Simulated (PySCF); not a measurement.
In(CNMe)Me3, C5H12InN.
Bonds: In1–C2, In1–C8, In1–C12, In1–C16, C2–N3, N3–C4. Hydrogens: H5, H6, H7 on C4; H9, H10, H11 on C8; H13, H14, H15 on C12; H17, H18, H19 on C16.

Method: PBE0-D3(BJ)/def2-SVP geometry optimisation, gas phase, def2 core potentials past Kr (PySCF 2.14.0); density fitting, grid level 1; the optimiser is geomeTRIC in internal coordinates, started from a GFN2-xTB structure with every atom displaced at random (about 0.03 Å).

Step 1: E = -12029.7945 eV
```
atom  x, y, z in Å  |  force x, y, z in eV/Å
In1     0.0390   -0.0322   -1.3067    0.028   0.005   0.030
C2      0.0107   -0.0038    1.1676   -0.061  -0.072  -0.130
N3     -0.0611   -0.0038    2.3281    0.137   0.044   0.290
C4     -0.0087    0.0040    3.7391   -0.559  -0.098  -0.143
H5      0.4975    0.9162    4.0754    0.223  -0.080   0.114
H6      0.4823   -0.9157    4.0814    0.252   0.116   0.103
H7     -1.0262    0.0037    4.1672    0.054   0.043  -0.185
C8      2.2092    0.0425   -1.5621   -0.385  -0.232   0.295
H9      2.4702   -0.0306   -2.6249    0.151   0.061  -0.039
H10     2.6376   -0.8105   -1.0163    0.189  -0.006  -0.095
H11     2.5864    0.9755   -1.1221    0.113   0.046  -0.133
C12    -1.0371    1.8400   -1.4338   -0.431   0.156  -0.054
H13    -1.1498    2.1713   -2.4772    0.126   0.071  -0.046
H14    -0.5422    2.6395   -0.8609   -0.013   0.014  -0.052
H15    -2.0641    1.7100   -1.0499    0.091   0.050   0.079
C16    -1.1240   -1.8676   -1.4774    0.123  -0.313  -0.066
H17    -2.0836   -1.8082   -0.9405    0.035   0.066   0.019
H18    -0.5514   -2.7207   -1.0749   -0.069   0.034   0.037
H19    -1.3473   -2.1161   -2.5275   -0.005   0.094  -0.023
```

Step 2: E = -12029.8354 eV
```
atom  x, y, z in Å  |  force x, y, z in eV/Å
In1     0.0386   -0.0266   -1.3027   -0.123   0.263   0.031
C2      0.0284   -0.0085    1.1808   -0.075  -0.043   0.128
N3     -0.0394   -0.0083    2.3439    0.172   0.025  -0.096
C4     -0.0192   -0.0016    3.7530   -0.031  -0.018  -0.050
H5      0.4994    0.9021    4.1096    0.015  -0.114   0.006
H6      0.4905   -0.9071    4.1168    0.039   0.107   0.009
H7     -1.0445    0.0010    4.1427   -0.093   0.017   0.006
C8      2.2149    0.0143   -1.5613   -0.189  -0.057   0.058
H9      2.4852   -0.0557   -2.6275    0.020   0.045   0.073
H10     2.6700   -0.8357   -1.0314    0.060  -0.013  -0.029
H11     2.6189    0.9487   -1.1428    0.048  -0.010  -0.082
C12    -1.0808    1.8715   -1.4443    0.019  -0.139   0.018
H13    -1.1783    2.1996   -2.4897    0.052   0.009  -0.063
H14    -0.5854    2.6798   -0.8822    0.006  -0.039  -0.023
H15    -2.1019    1.7472   -1.0501    0.020  -0.009   0.039
C16    -1.1102   -1.8781   -1.4800    0.057  -0.126   0.007
H17    -2.0701   -1.8069   -0.9432    0.043   0.030  -0.017
H18    -0.5464   -2.7339   -1.0735   -0.031   0.031   0.008
H19    -1.3323   -2.1082   -2.5336   -0.008   0.041  -0.025
```

Problem. Estimate the geometry and energy of step 3. (The exact step hangs on the optimiser's Hessian estimate; all steps are aligned on step 2, rigid shifts and turns removed.)

Solution. E = -12029.8473 eV, largest force 0.181 eV/Å
```
atom  x, y, z in Å  |  force x, y, z in eV/Å
In1     0.0313   -0.0135   -1.2957   -0.038   0.026   0.057
C2      0.0429   -0.0076    1.1913   -0.062  -0.028   0.100
N3     -0.0174   -0.0077    2.3546    0.143   0.012  -0.110
C4     -0.0276   -0.0027    3.7622    0.054   0.019   0.031
H5      0.4940    0.8919    4.1361   -0.059  -0.027  -0.033
H6      0.4898   -0.8961    4.1432   -0.051   0.008  -0.028
H7     -1.0641    0.0015    4.1252   -0.013  -0.002   0.036
C8      2.1998    0.0093   -1.5635    0.014  -0.002  -0.024
H9      2.4673   -0.0548   -2.6311   -0.029   0.009   0.036
H10     2.6745   -0.8405   -1.0491   -0.006   0.000  -0.002
H11     2.6261    0.9424   -1.1639    0.015  -0.007  -0.011
C12    -1.0865    1.8622   -1.4460    0.035   0.026  -0.035
H13    -1.1718    2.1838   -2.4967   -0.016  -0.016   0.017
H14    -0.5847    2.6713   -0.8923    0.001  -0.011  -0.003
H15    -2.1037    1.7426   -1.0430   -0.013   0.007  -0.012
C16    -1.1027   -1.8741   -1.4826    0.028  -0.013   0.001
H17    -2.0615   -1.7966   -0.9466    0.001  -0.002  -0.012
H18    -0.5439   -2.7317   -1.0773   -0.004   0.000  -0.008
H19    -1.3248   -2.0864   -2.5403   -0.002   0.001  -0.001
```

The energy changes by -0.0119 eV. The first-order estimate −F·Δx gives -0.0214 eV and the mean of the old and new forces, exact on a quadratic surface, -0.0118 eV. The step makes an angle of 62° with the force vector and moves no atom by more than 0.029 Å.

The cost below is that of the whole optimisation. Time: 2.2 min wall; peak memory 0.72 GiB. Hardware: Arm Neoverse V2, one thread (shared host).
